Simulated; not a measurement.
Kinetic energies: the exact non-interacting value of the Kohn-Sham orbitals and orbital-free approximations, as 100 (|E| - |E exact|)/|E exact|, negative where the magnitude is too small. Species: Cl2+ [Ne] 3s2 3p3; Mn [Ar] 3d5 4s2; K [Ar] 4s1; Fe3+ [Ar] 3d5. Calculated with a radial shooting solver on a logarithmic mesh with Libxc functionals: non-relativistic Kohn-Sham, exchange-only PBE, spin-polarised, spherical densities, point nucleus. Every spin shell is full or empty, so the densities are truly spherical. Functionals are evaluated on that one density, not self-consistently.

functional,Cl2+,Mn,K,Fe3+
exact (hartree),458.068,1149.72,598.980,1260.36
Thomas-Fermi,-7.18,-6.63,-6.99,-6.55
von Weizsacker,-40.14,-47.28,-42.49,-47.83
TF + vW,+52.69,+46.09,+50.52,+45.62
TF + vW/9,-0.52,-0.77,-0.60,-0.75
TF + vW/5,+4.80,+3.91,+4.51,+3.89
LC94,+0.18,-0.02,+0.13,0.00
APBEK,+0.30,+0.08,+0.25,+0.09
revAPBEK,+0.65,+0.36,+0.57,+0.36
Thakkar,-0.06,-0.39,-0.15,-0.39
Pearson,-1.50,-1.34,-1.41,-1.31
LKT,+30.08,+25.43,+28.49,+25.16
PG1,+24.33,+20.27,+22.92,+20.06
DePristo-Kress,+0.08,-0.10,+0.05,-0.08
Ernzerhof,+0.09,-0.33,-0.06,-0.30

Timing: 4 timed runs behind this took 0.18 to 0.23 s of wall time each, on one thread (processor not recorded).
